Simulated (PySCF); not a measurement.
silole (C$_{4}$H$_{6}$Si), singlet, at a GFN2-xTB geometry, with bond 8-3 at 2.4 times its length.

Here is a job for PySCF.
```python
from pyscf import gto, scf, mcscf
import numpy

mol = gto.M(
    atom='''
C    -1.207379    0.782602   -0.414167
C     0.025793    1.289355   -0.300512
Si    1.213825   -0.070574    0.246736
C    -0.236875   -1.277083    0.257605
C    -1.352341   -0.633774   -0.106151
H    -2.075917    1.353584   -0.713999
H     0.243708    2.324495   -0.504403
H     2.598443    0.479538    3.428009
H     2.231693   -0.392513   -0.754619
H    -0.232171   -2.325166    0.506748
H    -2.326789   -1.097601   -0.180946
''',
    basis='6-31g',
    charge=0,
    spin=0,
    verbose=4,
)

mf = scf.RHF(mol)
mf.kernel()
mc = mcscf.CASSCF(mf, 3, 2)
mc.fix_spin_(ss=0.0)
mc.kernel()
occ = numpy.linalg.eigvalsh(mc.fcisolver.make_rdm1(mc.ci, mc.ncas, mc.nelecas))[::-1]
ss = mc.fcisolver.spin_square(mc.ci, mc.ncas, mc.nelecas)[0]
print('natural occupations', occ.round(4), ' <S^2>', round(ss, 4))
```

**Question.** What is the computed SCF-reference Mulliken (on the basis functions themselves) charges in atom order (CASSCF(2,3)/6-31G (PySCF))?

**Answer.** C1 -0.10, C2 -0.62, Si3 0.91, C4 -0.62, C5 -0.10, H6 0.22, H7 0.20, H8 -0.17, H9 -0.14, H10 0.20, H11 0.22

**Question.** Predict the total energy from CASSCF(2,3)/6-31G.

**Answer.** -443.6276 Eh

**Question.** Estimate the nuclear repulsion energy that CASSCF(2,3)/6-31G returns for this input.

**Answer.** 196.8152 Eh

**Question.** Give the natural occupations of the active orbitals at the level CASSCF(2,3)/6-31G.

**Answer.** 1.34, 0.66, 0.00

**Question.** Give the SCF-reference dipole moment at the level CASSCF(2,3)/6-31G.

**Answer.** 3.94 D

**Question.** Estimate the number of basis functions that CASSCF(2,3)/6-31G returns for this input.

**Answer.** 61
